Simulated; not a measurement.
Question: Species: the astatine ion At+. Configuration: [Hg] 6p4. Calculated with a radial shooting solver on a logarithmic mesh with Libxc functionals: Dirac Kohn-Sham, PBE, spin-unpolarised, spherical densities, finite nucleus; open shells fill j = l - 1/2 first; Fermi nuclear charge, rms radius 5.5391 fm. Some entries of the table are withheld. Estimate them.

orbital,occ.,eigenvalue (hartree),<1/r> (bohr^-1),<r> (bohr)
1s1/2,2,(1),107.1,0.01529
2s1/2,2,-637.1414,26.67,(2)
2p1/2,2,-613.0589,26.64,0.05196
2p3/2,4,-517.5219,20.80,0.06126
3s1/2,2,-155.6639,9.767,0.1653
3p1/2,2,-144.6793,9.680,0.1559
3p3/2,4,-123.1429,8.149,0.1728
3d3/2,4,-105.1396,8.051,0.1498
3d5/2,6,-100.6103,7.719,0.1548
4s1/2,2,-36.89038,4.162,0.3632
4p1/2,2,-32.05584,4.054,0.3632
4p3/2,4,-26.67783,3.526,0.3983
4d3/2,4,-18.81235,3.334,0.4000
4d5/2,6,-17.80930,3.218,0.4110
4f5/2,6,-7.56087,2.906,0.4149
4f7/2,8,-7.32222,2.861,0.4208
5s1/2,2,-7.12957,1.769,0.7896
5p1/2,2,-5.40082,1.651,0.8349
5p3/2,4,-4.30585,1.458,0.9205
5d3/2,4,-1.84348,1.197,1.102
5d5/2,6,-1.69956,1.153,1.139
6s1/2,2,-1.00465,0.6731,1.930
6p1/2,2,-0.61065,0.5633,(3)
6p3/2,2,-0.48889,0.4910,(4)

Answer: 
(1) 1s1/2 eigenvalue (hartree): -3516.161
(2) 2s1/2 <r> (bohr): 0.06359
(3) 6p1/2 <r> (bohr): 2.280
(4) 6p3/2 <r> (bohr): 2.580

The run behind this took 0.15 s of wall time on one thread (processor not recorded).
